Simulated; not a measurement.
Bk3.25+, configuration [Hg] 5f(up 4.5, down 4.5) 6p(up 2.75, down 2) (fractional occupations, a model configuration).

Calculated with a radial shooting solver on a logarithmic mesh with Libxc functionals: scalar-relativistic Kohn-Sham, PBEsol, spin-polarised, spherical densities, finite nucleus; Fermi nuclear charge, rms radius 5.82 fm (estimated from 0.836 A^(1/3) + 0.57 fm).

Energy parts (hartree):
total: -32037.8225
kinetic: 38524.0185
electron-nucleus: -81786.8537
Hartree: 11736.4909
exchange-correlation: -511.4781

Orbitals (lengths in bohr, moments of r in powers of bohr; <r^-3> diverges for s and p1/2; r(max) is where P^2 peaks):
1s up: occ. 1; eigenvalue (hartree) -4852.659; r(max) 0.007363; <r^2> 0.0002248
1s down: occ. 1; eigenvalue (hartree) -4852.657; r(max) 0.007363; <r^2> 0.0002248
2s up: occ. 1; eigenvalue (hartree) -927.1836; r(max) 0.04445; <r^2> 0.003334
2s down: occ. 1; eigenvalue (hartree) -927.1829; r(max) 0.04445; <r^2> 0.003334
2p up: occ. 3; eigenvalue (hartree) -755.8689; r(max) 0.03858; <r^2> 0.003069; <r^-3> 59670
2p down: occ. 3; eigenvalue (hartree) -755.8679; r(max) 0.03858; <r^2> 0.003069; <r^-3> 59670
3s up: occ. 1; eigenvalue (hartree) -238.8507; r(max) 0.1263; <r^2> 0.02137
3s down: occ. 1; eigenvalue (hartree) -238.8500; r(max) 0.1263; <r^2> 0.02137
3p up: occ. 3; eigenvalue (hartree) -191.8701; r(max) 0.1303; <r^2> 0.02341; <r^-3> 14780
3p down: occ. 3; eigenvalue (hartree) -191.8693; r(max) 0.1303; <r^2> 0.02341; <r^-3> 14780
3d up: occ. 5; eigenvalue (hartree) -154.2706; r(max) 0.1068; <r^2> 0.01958; <r^-3> 1561
3d down: occ. 5; eigenvalue (hartree) -154.2699; r(max) 0.1068; <r^2> 0.01958; <r^-3> 1561
4s up: occ. 1; eigenvalue (hartree) -63.48705; r(max) 0.2803; <r^2> 0.09748
4s down: occ. 1; eigenvalue (hartree) -63.48590; r(max) 0.2803; <r^2> 0.09748
4p up: occ. 3; eigenvalue (hartree) -48.16763; r(max) 0.3022; <r^2> 0.1154; <r^-3> 3997
4p down: occ. 3; eigenvalue (hartree) -48.16639; r(max) 0.3022; <r^2> 0.1154; <r^-3> 3997
4d up: occ. 5; eigenvalue (hartree) -33.86387; r(max) 0.3047; <r^2> 0.1251; <r^-3> 388.9
4d down: occ. 5; eigenvalue (hartree) -33.86254; r(max) 0.3047; <r^2> 0.1251; <r^-3> 388.9
4f up: occ. 7; eigenvalue (hartree) -19.11952; r(max) 0.2618; <r^2> 0.1203; <r^-3> 88.88
4f down: occ. 7; eigenvalue (hartree) -19.11823; r(max) 0.2618; <r^2> 0.1203; <r^-3> 88.88
5s up: occ. 1; eigenvalue (hartree) -15.24600; r(max) 0.5742; <r^2> 0.4040
5s down: occ. 1; eigenvalue (hartree) -15.24348; r(max) 0.5742; <r^2> 0.4040
5p up: occ. 3; eigenvalue (hartree) -10.38188; r(max) 0.6407; <r^2> 0.5187; <r^-3> 1005
5p down: occ. 3; eigenvalue (hartree) -10.37956; r(max) 0.6408; <r^2> 0.5186; <r^-3> 1005
5d up: occ. 5; eigenvalue (hartree) -5.57327; r(max) 0.7177; <r^2> 0.7085; <r^-3> 81.14
5d down: occ. 5; eigenvalue (hartree) -5.56972; r(max) 0.7176; <r^2> 0.7076; <r^-3> 81.21
6s up: occ. 1; eigenvalue (hartree) -3.11253; r(max) 1.210; <r^2> 1.940
6s down: occ. 1; eigenvalue (hartree) -3.09501; r(max) 1.209; <r^2> 1.936
6p up: occ. 2.75; eigenvalue (hartree) -1.95840; r(max) 1.456; <r^2> 2.956; <r^-3> 161.0
6p down: occ. 2; eigenvalue (hartree) -1.93789; r(max) 1.455; <r^2> 2.962; <r^-3> 161.2
5f up: occ. 4.5; eigenvalue (hartree) -1.23704; r(max) 0.8968; <r^2> 1.675; <r^-3> 9.197
5f down: occ. 4.5; eigenvalue (hartree) -1.22578; r(max) 0.8950; <r^2> 1.664; <r^-3> 9.273

The highest occupied level is 5f down at -33.355 eV. The density falls to 0.001 e/bohr^3 at r = 3.38 bohr. Spin moment in Bohr magnetons: 0.75. Summed over all electrons, <r^2> = 48.18 bohr^2, which gives a Langevin (diamagnetic) susceptibility term of -38.2 x 10^-6 cm^3/mol. The electron density at the nucleus is 1.053e+07 e/bohr^3 (large components only). The spin density at the nucleus is -11.78 e/bohr^3 (1s -1.73, 2s 0.57, 3s 0.67, 4s 0.11, 5s 1.22, 6s -12.61).

The calculation behind this took 0.32 s on one thread of Arm Neoverse V2. The host was shared with other jobs, which can slow a run.
